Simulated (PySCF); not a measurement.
F$_{3}$La, charge -1, doublet, at a GFN2-xTB geometry (such geometries of metal compounds can be far from the true shape) (the multiplicity is a formal guess) (core potentials on La).

The PySCF input:
```python
from pyscf import gto, scf, solvent

mol = gto.Mole()
mol.atom = '''
    La   -0.000000   -0.000000    0.000000
    F    -1.709187   -1.079119    0.058159
    F    -0.007186    1.863797   -0.784482
    F     1.716373   -0.784678    0.726323
'''
mol.basis = 'def2-svp'
mol.ecp = {'La': 'def2-svp'}
mol.charge = -1
mol.spin = 1
mol.verbose = 4
mol.build()

mf = scf.UHF(mol)
mf = mf.PCM()
mf.with_solvent.method = 'IEF-PCM'
mf.with_solvent.eps = 1.8819
mf.with_solvent.vdw_scale = 1.1
mf.kernel()
```

### Question
What does this run give for the <S^2>, nuclear repulsion energy?

### Answer

- <S^2> = 0.751
- nuclear repulsion energy = 114.4346 Eh

The <S^2> belongs to the state on which the SCF converged, which isn't shown to be the lowest. The nuclear repulsion energy depends only on the geometry and the nuclear charges (for La, less the electrons in the core potential).

### Question
Roughly what does it cost on one core?

### Answer
around 14 core-seconds (rough).
